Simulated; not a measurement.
**One elementary step**

Start structure (BAsH5Br, closed shell), relaxed at PBE0-D4/def2-TZVP:

```
8
angstrom
B -0.4848 -0.6240 -1.2654
Br 1.3227 -0.8960 -1.7773
H -1.0666 -1.5416 -0.7819
H -0.9843 0.4232 -1.5231
H -0.7176 -0.0514 1.0102
As 0.0965 0.8958 1.8888
H 0.4915 1.7580 0.7001
H 1.3426 0.0359 1.7486
```

The step: BH₂Br ([BH2][Br]) + AsH₃ → BAsH₄ ([BH2][AsH2]) + HBr; bonds formed: B1–As6, Br2–H5; bonds broken: B1–Br2, H5–As6. Computed with an electronic-structure code (basis: def2-TZVPP and def2-QZVPP); correlated methods freeze the cores. Filled d shells of the heavier atoms are correlated. The def2 sets are not built for correlating such inner shells, so the correlated values are less sure here. Extrapolation: Hartree–Fock as exp(−7.88 √X), correlation as X^−2.97. Energies below are by CCSD(T) at an estimated basis limit (MP2 extrapolated from triple and quadruple zeta, plus CCSD(T) − MP2 in triple zeta).

What are the electronic barrier and the energy of the step, from the start structure to the end structure? (An estimate is asked for; the value comes from the calculation.)

The calculation gives: Barrier 0.928 eV; step energy 0.634 eV (uphill); reverse barrier, their difference, 0.295 eV. Barrier and step energy count from the start structure, the reverse barrier from the end structure.

The saddle point: One imaginary mode of 215i cm⁻¹.
```json
{"pair": "B1–As6", "start (Å)": "3.55", "saddle (Å)": "2.06", "end (Å)": "2.02"}
{"pair": "Br2–H5", "start (Å)": "3.56", "saddle (Å)": "1.56", "end (Å)": "1.42"}
{"pair": "B1–Br2", "start (Å)": "1.90", "saddle (Å)": "2.47", "end (Å)": "2.57"}
{"pair": "H5–As6", "start (Å)": "1.53", "saddle (Å)": "2.16", "end (Å)": "3.37"}
```

Zero-point energy (harmonic, PBE0-D4): ZPE is 1.197 eV at the start and 1.184 eV at the saddle, so the barrier goes from 0.928 to 0.916 eV.

No T1 diagnostic of these runs exceeds 0.012. The end structure is not quite a true minimum (one mode of 64i cm⁻¹).

Labels in which every atom is bracketed show which atoms are joined, not bond orders.

For scale, one of the runs: CCSD(T)/def2-TZVPP, 197 basis functions (an equivalent command: `dft run in.yaml --threads 4`). The run took 110 s on 4 CPU threads (shared host), with 2.4 GiB of host memory at its peak.
